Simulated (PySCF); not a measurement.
Level dependence for SMILES F[Se@OH5](F)(F)(F)(F)F, F6Se

Geometry:
```tsv
atom	x (Å)	y (Å)	z (Å)
F1	-1.403	-0.371	-0.892
Se2	0.005	-0.004	-0.007
F3	0.962	-0.517	-1.320
F4	0.019	-1.587	0.622
F5	-0.010	1.579	-0.637
F6	1.415	0.363	0.878
F7	-0.951	0.509	1.306
```

Two-component X2C with spin–orbit coupling, PySCF, PBE0-D3(BJ)/def2-SVP geometry. At PBE/pcSseg-1 (x2c-TZVPall-2c with free s on Se), spin–orbit X2C: σ(Se, atom 2), ppm = 1260; σ(F1), ppm = 3.9.

How do these values move with PBE0/pcJ-1 (dyall-v2z on Se), spin–orbit X2C; PBE0/pcJ-2 (dyall-v3z on Se), spin–orbit X2C; B3LYP/pcJ-1 (dyall-v2z on Se), spin–orbit X2C; BHandHLYP/pcJ-1 (dyall-v2z on Se), spin–orbit X2C; KT2/pcJ-1 (dyall-v2z on Se), spin–orbit X2C; PBE/pcJ-1 (dyall-v2z on Se), spin–orbit X2C?

Results:


```csv
level,"σ(Se, atom 2), ppm","σ(F1), ppm",basis functions
"PBE0/pcJ-1 (dyall-v2z on Se), spin–orbit X2C",1332,53.2,245
"PBE0/pcJ-2 (dyall-v3z on Se), spin–orbit X2C",1326,62.6,434
"B3LYP/pcJ-1 (dyall-v2z on Se), spin–orbit X2C",1278,36.1,245
"BHandHLYP/pcJ-1 (dyall-v2z on Se), spin–orbit X2C",1412,87.5,245
"KT2/pcJ-1 (dyall-v2z on Se), spin–orbit X2C",1320,23.9,245
"PBE/pcJ-1 (dyall-v2z on Se), spin–orbit X2C",1237,3.9,245
```

σ(Se, atom 2), ppm: from 1237 (PBE/pcJ-1 (dyall-v2z on Se), spin–orbit X2C) to 1412 (BHandHLYP/pcJ-1 (dyall-v2z on Se), spin–orbit X2C). σ(F1), ppm: from 3.9 (PBE/pcSseg-1 (x2c-TZVPall-2c with free s on Se), spin–orbit X2C) to 87.5 (BHandHLYP/pcJ-1 (dyall-v2z on Se), spin–orbit X2C).

Time and hardware: 7 timed runs behind this (inputs of 7 atoms) needed 34 s to 7.5 min of wall time each (median 2.3 min), on one thread of Arm Neoverse V1 or Intel Xeon Platinum 8259CL. Of these: PBE/pcJ-1 Se:dyall-v2z NMR shielding, 41 s; PBE0/pcJ-1 Se:dyall-v2z NMR shielding, 2.3 min; B3LYP/pcJ-1 Se:dyall-v2z NMR shielding, 2.3 min; PBE0/pcJ-2 Se:dyall-v3z NMR shielding, 7.5 min. This isn't a like-for-like benchmark. The hosts were shared with other jobs, which can slow a run.
